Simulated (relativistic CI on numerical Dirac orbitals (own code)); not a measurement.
## Inner-shell lines of Ru²⁸⁺

Calculated at this level of theory: Dirac-Coulomb-Breit CI, KLI orbitals optimised for each configuration, a model potential for QED, unscaled Slater integrals (own radial code, finite nucleus).

CI space (outside the closed core 1s2 2p6): 2s2 3s2 3p4, 2s 3s2 3p5, 2s 3s2 3p4 4p, 2s 3s 3p6, 2s 3s 3p5 4p, 2s2 3s 3p5. Levels of other configurations are missing.

The table holds the strongest lines. The upper levels have an inner-shell vacancy. Auger decay, open to those above the ionisation limit, is not computed, and radiative decays to configurations outside the model are missing too. Absolute energies can be off by a few tenths of a per cent, so close lines can change order. LS names give the leading component, which can be well under half, for lower levels too. Brackets number the levels in order of energy.

```tsv
E (eV)	Upper	Lower	A (s⁻¹)	gA (s⁻¹)
2968.1	2s 3s2 3p5 3P°_1 [13]	2s2 3s2 3p4 1S_0 [5]	2.78e+13	8.35e+13
2968.5	2s 3s2 3p5 3P°_2 [10]	2s2 3s2 3p4 1D_2 [4]	1.49e+13	7.44e+13
2971.6	2s 3s2 3p5 1P°_1 [11]	2s2 3s2 3p4 1D_2 [4]	4.01e+13	1.20e+14
2974.3	2s 3s 3p6 1S_0 [15]	2s2 3s 3p5 1P°_1 [9]	8.36e+13	8.36e+13
2974.6	2s 3s2 3p5 3P°_2 [10]	2s2 3s2 3p4 3P_1 [3]	2.13e+13	1.07e+14
2993.6	2s 3s 3p6 3S_1 [14]	2s2 3s 3p5 3P°_1 [7]	3.14e+13	9.42e+13
2995.3	2s 3s2 3p5 1P°_1 [11]	2s2 3s2 3p4 3P_0 [2]	2.46e+13	7.39e+13
3001.0	2s 3s2 3p5 3P°_1 [13]	2s2 3s2 3p4 1D_2 [4]	7.11e+13	2.13e+14
3002.2	2s 3s2 3p5 3P°_2 [10]	2s2 3s2 3p4 3P_2 [1]	4.42e+13	2.21e+14
3005.3	2s 3s2 3p5 1P°_1 [11]	2s2 3s2 3p4 3P_2 [1]	5.25e+13	1.57e+14
3005.4	2s 3s2 3p5 3P°_0 [12]	2s2 3s2 3p4 3P_1 [3]	7.53e+13	7.53e+13
3006.3	2s 3s 3p6 3S_1 [14]	2s2 3s 3p5 3P°_2 [6]	6.29e+13	1.89e+14
3007.0	2s 3s2 3p5 3P°_1 [13]	2s2 3s2 3p4 3P_1 [3]	1.11e+13	3.33e+13
3745.4	2s 3s 3p5 4p 5D_3 [59]	2s2 3s 3p5 3P°_2 [6]	7.50e+12	5.25e+13
3752.2	2s 3s2 3p4 4p 3D°_3 [17]	2s2 3s2 3p4 3P_2 [1]	7.18e+12	5.03e+13
3754.6	2s 3s2 3p4 4p 3F°_3 [36]	2s2 3s2 3p4 1D_2 [4]	9.26e+12	6.48e+13
3755.5	2s 3s2 3p4 4p 3P°_2 [33]	2s2 3s2 3p4 3P_1 [3]	6.08e+12	3.04e+13
3756.6	2s 3s2 3p4 4p 3D°_2 [19]	2s2 3s2 3p4 3P_2 [1]	6.79e+12	3.40e+13
3757.7	2s 3s 3p5 4p 3D_3 [63]	2s2 3s 3p5 3P°_2 [6]	9.55e+12	6.69e+13
3757.8	2s 3s 3p5 4p 3P_2 [64]	2s2 3s 3p5 3P°_2 [6]	1.69e+13	8.46e+13
3759.6	2s 3s 3p5 4p 3S_1 [65]	2s2 3s 3p5 3P°_2 [6]	1.47e+13	4.41e+13
3760.9	2s 3s2 3p4 4p 3P°_1 [55]	2s2 3s2 3p4 1S_0 [5]	8.81e+12	2.64e+13
3762.4	2s 3s2 3p4 4p 3D°_3 [22]	2s2 3s2 3p4 3P_2 [1]	6.85e+12	4.79e+13
3763.0	2s 3s2 3p4 4p 3P°_1 [44]	2s2 3s2 3p4 1D_2 [4]	8.68e+12	2.60e+13
3763.2	2s 3s 3p5 4p 3D_3 [68]	2s2 3s 3p5 3P°_2 [6]	7.13e+12	4.99e+13
3766.2	2s 3s2 3p4 4p 3D°_2 [39]	2s2 3s2 3p4 3P_1 [3]	1.49e+13	7.43e+13
3766.2	2s 3s2 3p4 4p 3S°_1 [40]	2s2 3s2 3p4 3P_1 [3]	1.22e+13	3.65e+13
3766.2	2s 3s2 3p4 4p 3P°_2 [24]	2s2 3s2 3p4 3P_2 [1]	1.62e+13	8.10e+13
3766.4	2s 3s2 3p4 4p 3D°_2 [47]	2s2 3s2 3p4 1D_2 [4]	7.66e+12	3.83e+13
3767.0	2s 3s2 3p4 4p 1P°_1 [31]	2s2 3s2 3p4 3P_0 [2]	1.92e+13	5.77e+13
3767.1	2s 3s2 3p4 4p 1F°_3 [48]	2s2 3s2 3p4 1D_2 [4]	1.86e+13	1.31e+14
3767.4	2s 3s2 3p4 4p 3D°_3 [26]	2s2 3s2 3p4 3P_2 [1]	1.43e+13	1.00e+14
3768.8	2s 3s2 3p4 4p 1P°_1 [57]	2s2 3s2 3p4 1S_0 [5]	1.99e+13	5.96e+13
3768.9	2s 3s2 3p4 4p 1D°_2 [43]	2s2 3s2 3p4 3P_1 [3]	5.21e+12	2.60e+13
3769.8	2s 3s2 3p4 4p 1D°_2 [51]	2s2 3s2 3p4 1D_2 [4]	1.51e+13	7.54e+13
```

Cost: the run behind this took 0.51 s of wall time on one thread (processor not recorded).
